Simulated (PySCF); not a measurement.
## Dipole response of Ra⁺ (radium, charge +1)

[Rn] 7s1, 2S determinant. Computed with PySCF 2.14 in ANO-RCC-VTZP, with scalar relativity by spin-free X2C-1e. Coupled (time-dependent) response in atomic units; α is the mean over directions. The basis has no added diffuse functions, which lowers α and C₆.

```
method  mean α (bohr³)  C₆ (like pair)  S(−4)
  PBE0           113.1            1290   8662
```

S(−4) is the Cauchy moment in α(ω) = α(0) + S(−4) ω² + …

α(iu) at PBE0:

```json
{"u (hartree)": "0", "α(iu) (bohr³)": "113.1"}
{"u (hartree)": "0.0500", "α(iu) (bohr³)": "95.29"}
{"u (hartree)": "0.100", "α(iu) (bohr³)": "66.52"}
{"u (hartree)": "0.200", "α(iu) (bohr³)": "34.65"}
{"u (hartree)": "0.300", "α(iu) (bohr³)": "22.71"}
{"u (hartree)": "0.500", "α(iu) (bohr³)": "13.76"}
{"u (hartree)": "0.750", "α(iu) (bohr³)": "9.162"}
{"u (hartree)": "1.00", "α(iu) (bohr³)": "6.670"}
{"u (hartree)": "1.50", "α(iu) (bohr³)": "4.053"}
{"u (hartree)": "2.00", "α(iu) (bohr³)": "2.757"}
{"u (hartree)": "3.00", "α(iu) (bohr³)": "1.544"}
{"u (hartree)": "5.00", "α(iu) (bohr³)": "0.6971"}
```

A single London oscillator, α(iu) = α/(1 + u²/ω²), gives C₆ = (3/4) ω α². Matching the computed C₆ needs ω = 4 × 1290 / (3 × 113.1²) = 0.134 hartree.

For an ion, C₆ is the dispersion term alone; charge-induced terms of lower order in 1/R come first.

Spin-orbit coupling, which splits the p, d and f shells strongly at this Z, is absent.
